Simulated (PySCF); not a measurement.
Predicted microwave data (PBE0-D3(BJ)/def2-SVP geometry optimisation, gas phase in PySCF 2.14.0) for one isomer of C7H9PS:

| Property | Result |
| --- | --- |
| Rotational constants | A = 2961, B = 678.4, C = 555.8 MHz |
| Dipole components | \|μa\| = 0.58 D, \|μb\| = 0.23 D, \|μc\| = 0.02 D |
| Inertial defect | -6.47 u·Å² |
| κ | -0.90 |

Question: Which candidate fits, each taken in the one conformer that was computed?
A. `[CH:1]#[C:2][CH2:3][P:4]1(=[S:5])[CH2:6][CH:7]=[CH:8][CH2:9]1` with C2–C3–P4–S5 180°
B. `[CH3:1][CH2:2]/[CH:3]=[P:4]/[c:5]1[cH:6][cH:7][s:8][cH:9]1` with C1–C2–C3–P4 -1°, C3–P4–C5–C6 -146°
C. `[CH3:1][S:2][c:3]1[cH:4][cH:5][c:6]([CH3:7])[p:8][cH:9]1` with C1–S2–C3–C4 179°

Answer: C. It is CSc1ccc(C)pc1, an asymmetric top. The candidates at the same level (rigid rotor, commonest isotopes):

| SMILES | A (MHz) | B (MHz) | C (MHz) | μa (D) | μb (D) | μc (D) | Δ (u·Å²) | point group | rotor |
| --- | --- | --- | --- | --- | --- | --- | --- | --- | --- |
| C#CCP1(=S)CC=CC1 | 1612 | 1064 | 795.5 | 4.04 | 1.06 | 0.00 | -152.90 | Cs | asymmetric top |
| CSc1ccc(C)pc1 | 2961 | 678.4 | 555.8 | 0.58 | 0.23 | 0.02 | -6.47 | near Cs | asymmetric top |
| CC/C=P/c1ccsc1 | 3969 | 516.6 | 468.3 | 0.18 | 0.92 | 0.52 | -26.48 | C1 | near-prolate asymmetric top |

`CC/C=P/c1ccsc1` has A 34 % too high; `C#CCP1(=S)CC=CC1` has B 57 % too high. No structure here is proved a minimum.

Timing: 3 timed runs behind this (PBE0-D3(BJ)/def2-SVP geometry optimisation; inputs of 18 atoms) took 64 s to 1.7 min of wall time each, on one thread of various AMD EPYC, Arm Neoverse and Intel Xeon processors. The hosts were shared, so the times are rough.
